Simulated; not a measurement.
Calculated with an electronic-structure code (gas phase, PBE0-D4/def2-TZVP geometries, no zero-point term in ΔE). CCSD(T)/CBS is the MP2 limit (def2-TZVPP, def2-QZVPP) plus CCSD(T) − MP2 in def2-TZVPP, frozen cores. DFT in def2-TZVPP. B3LYP here is the variant with VWN-RPA as its local correlation; programs differ in this. HSE06 is defined as in plane-wave codes. For Ge, Mg outer-core shells are correlated without core-valence functions, which leaves a few kJ/mol of doubt a bond. Scalar relativity is left out up to krypton. One conformer a species, not always the lowest.

`C[S][Mg][F]` + `C[S][GeH2][Cl]` → `C[S][Mg][S]C` + `[F][GeH2][Cl]`  (redistribution)

`C[S][Mg][F]`:

Cartesian coordinates in Å:
```
C 0.935 0.544 0.519
S -0.479 -0.431 1.146
Mg -1.637 -0.971 -0.736
F -2.527 -1.386 -2.187
H 0.611 1.454 0.016
H 1.528 0.829 1.388
H 1.569 -0.040 -0.147
```

`C[S][GeH2][Cl]`:

```xyz
9

C    -0.644    1.223    0.709
S     0.540   -0.025    1.286
Ge    0.605   -1.297   -0.499
Cl    1.373   -0.168   -2.178
H    -0.260    1.744   -0.168
H    -1.614    0.777    0.488
H    -0.761    1.937    1.524
H     1.565   -2.459   -0.233
H    -0.803   -1.732   -0.930
```

`C[S][Mg][S]C`:

Cartesian coordinates in Å:
```
C 1.283 2.598 0.805
S -0.427 2.459 0.176
Mg -0.908 0.239 0.420
S -1.374 -1.985 0.660
C -0.933 -2.690 -0.967
H 1.352 2.327 1.858
H 1.573 3.644 0.704
H 1.981 1.995 0.225
H 0.122 -2.549 -1.201
H -1.126 -3.762 -0.911
H -1.543 -2.277 -1.769
```

`[F][GeH2][Cl]`:

Z-matrix (Å, degrees):
```
Ge
F 1 1.730
Cl 1 2.133 2 106.4
H 1 1.528 2 107.1 3 -116.6
H 1 1.528 2 107.1 3 116.6
```

(1) Is it downhill or uphill in electronic energy at CCSD(T)/CBS, and by how much? (An estimate is asked.)

(2) What do these levels give: revPBE-D4, B3LYP-D4, HSE06-D4, ωB97M-V, revPBE, BLYP, B3LYP, r2SCANh, LC-ωPBE, HF/def2-SVP, HF/def2-TZVPP, SCS-MP2/def2-TZVPP? (An estimate is asked.)

Largest T1 diagnostic among the species: 0.011.

Results:

(1) Computed: Uphill: ΔE = +0.61 eV.

(2) The calculation gave: revPBE-D4 0.65, B3LYP-D4 0.61, HSE06-D4 0.59, ωB97M-V 0.57, revPBE 0.55, BLYP 0.55, B3LYP 0.53, r2SCANh 0.56, LC-ωPBE 0.58, HF/def2-SVP 0.47, HF/def2-TZVPP 0.37, SCS-MP2/def2-TZVPP 0.57 eV.

At CCSD(T), def2-SVP lies −0.04 eV from the extrapolated value and def2-TZVPP −0.06 eV. In def2-TZVPP, CCSD(T) changes the Hartree–Fock value by +0.19 eV (the triples alone add +0.01 eV) and MP2 changes it by +0.25 eV.

Wall-clock times of runs on species here (5 to 11 atoms): revPBE-D4/def2-TZVPP single point (4 runs), 0.95 to 2.2 s each; PBE0-D4/def2-TZVPP single point (4 runs), 1.4 to 3.7 s each; HSE06-D4/def2-TZVPP single point (2 runs), 1.6 to 4 s each; wB97M-V/def2-TZVPP single point (4 runs), 5.5 to 13 s each; PBE0-D4/def2-TZVP relaxation (4 runs), 13 to 74 s each; PBE0-D4/def2-TZVP vibrational analysis (4 runs), 28 s to 2.1 min each. They ran on 2 to 4 threads of Intel Xeon 6975P-C (where recorded). Some hosts were shared, and the program was a development build.
